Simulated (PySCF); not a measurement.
Compound: AlMe2(S2COMe), C4H9AlOS2.
Geometry (PBE0-D3(BJ)/def2-SVP, Å), atoms numbered from 1 in this order:
```xyz
17
C4H9AlOS2 angstrom
Al     1.1738    0.3488    0.5243
C      1.2881    0.3658    2.4769
H      0.2965    0.4554    2.9479
H      1.9041    1.2080    2.8351
H      1.7557   -0.5586    2.8565
C      2.6998    0.2753   -0.6976
H      2.3807    0.2340   -1.7512
H      3.3227   -0.6142   -0.5023
H      3.3530    1.1569   -0.5825
S     -0.5274    1.8007   -0.2737
C     -1.2983    0.3144   -0.5831
O     -2.4909    0.3695   -1.1204
C     -3.1977   -0.8281   -1.4085
S     -0.5354   -1.1644   -0.2057
H     -4.1509   -0.5137   -1.8485
H     -2.6311   -1.4470   -2.1202
H     -3.3711   -1.4032   -0.4867
```

NICS = −σ at a ghost point: NICS(0) at the centroid of the ring atoms, NICS(1) 1 Å to either side along the normal of their mean plane, zz for the tensor component along that normal. Level: GIAO B3LYP/pcSseg-1 (pcSseg-2 on Al) (PySCF, non-relativistic, gas phase) on the PBE0-D3(BJ)/def2-SVP geometry, one conformer.

Ring bond lengths (Å): Al1–S10 2.375, S10–C11 1.703, C11–S14 1.706, S14–Al1 2.397.

Question: Give the NICS values of each ring in ppm.

Answer: 
| ring | type | NICS(0) | NICS(1), two faces | NICS(1)zz, two faces | rms pucker (Å) | centre to ring atoms, mean (Å) |
| --- | --- | --- | --- | --- | --- | --- |
| Al1–S10–C11–S14 | 4-membered ring with Al and 2 S | -3.1 | -2.7 / -2.7 | 3.9 / 4.0 | 0.00 | 1.43 |

Question: What do they say, and how far can they be read as aromaticity?

Answer: 
- Al1–S10–C11–S14: mean NICS(1)zz 4.0 ppm, deshielded. Al1 has four or more neighbours, so the value isn't read as a sign of a π ring current.

Question: Give the inner angles of the rings.

Answer: 
- Al1–S10–C11–S14: Al1 76.9°, S10 81.5°, C11 120.9°, S14 80.7°; sum 360.0° against 360° for a flat convex ring.

Question: What are the shieldings of the ring atoms and their hydrogens in the same run (means over atoms taken as equivalent)?

Answer: 
| atoms | environment | σ isotropic (ppm) |
| --- | --- | --- |
| Al1 | aluminium bonded to 2 C and 2 S | 387.6 |
| S10 (×2) | sulfur bonded to Al and C | 253.2 |
| C11 | carbon bonded to O and 2 S | -62.7 |

Question: How do the values depend on the level or the medium?

Answer: 
```tsv
level	NICS(0), Al1–S10–C11–S14	mean NICS(1)zz, Al1–S10–C11–S14
B3LYP/pcSseg-1 (pcSseg-2 on Al), gas	-3.1	4.0
PBE/pcSseg-1 (pcSseg-2 on Al), gas	-3.4	4.1
PBE0/pcSseg-1 (pcSseg-2 on Al), gas	-3.3	3.9
```

The geometry is the same throughout.

Wall time of the runs with 17 atoms in the input: B3LYP/pcSseg-1 Al:pcSseg-2 NMR shielding, 35 s; PBE0/pcSseg-1 Al:pcSseg-2 NMR shielding, 39 s; PBE/pcSseg-1 Al:pcSseg-2 NMR shielding, 45 s. They ran on one thread of Arm Neoverse V2. This isn't a like-for-like benchmark. The machines were shared with other jobs, which can slow a run.
